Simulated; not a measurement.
Reactions of C3H6FNSi, SMILES `C[Si](C)(F)C#N`.

Program: an electronic-structure code. Geometries: PBE0-D4/def2-TZVP. ΔE: electronic, gas phase. CCSD(T)/CBS is the MP2 limit (def2-TZVPP, def2-QZVPP) plus CCSD(T) − MP2 in def2-TZVPP, frozen cores. Double bonds are as drawn, so ΔE can hold a change between cis and trans. DFT in def2-TZVPP. def2 core potentials past Kr. For Cd, Hf, Sn outer-core shells are correlated without core-valence functions, which leaves a few kJ/mol of doubt a bond. Each species was taken in one conformer, which may not be the lowest.

```tsv
reaction	CCSD(T)/def2-SVP (kJ/mol)	B2PLYP (kJ/mol)	MP2/CBS(def2) (kJ/mol)
`C[Si](C)(F)C#N` + `[NH2][Sn][SH]` → `C[S][Sn][NH2]` + `C[SiH](F)C#N`	76	78	78
`C[Si](C)(F)C#N` + `C/C=C\CC` → `CC/C=C\CC` + `C[SiH](F)C#N`	44	58	58
`C[Si](C)(F)C#N` + `C[NH][Hf]([Cl])([O]C)[N](C)C` → `C[O][Hf]([Cl])([N](C)C)[N](C)C` + `C[SiH](F)C#N`	58	79	79
`C[Si](C)(F)C#N` + `[SH][Cd][Cl]` → `C[S][Cd][Cl]` + `C[SiH](F)C#N`	79	80	82
```

Question: Give the CCSD(T)/CBS values in the same order. (An estimate is asked.)

Answer: The calculation gave: 78, 57, 79, 82 kJ/mol.

Largest T1 diagnostic: 0.016, for `[NH2][Sn][SH]`.

Wall-clock times of runs on species here: PBE0-D4/def2-TZVP vibrational analysis (7 runs), 16 s to 4.2 min each. They ran on 2 to 4 threads of various Arm Neoverse and Intel Xeon processors (where recorded). Some shared hosts; development build.
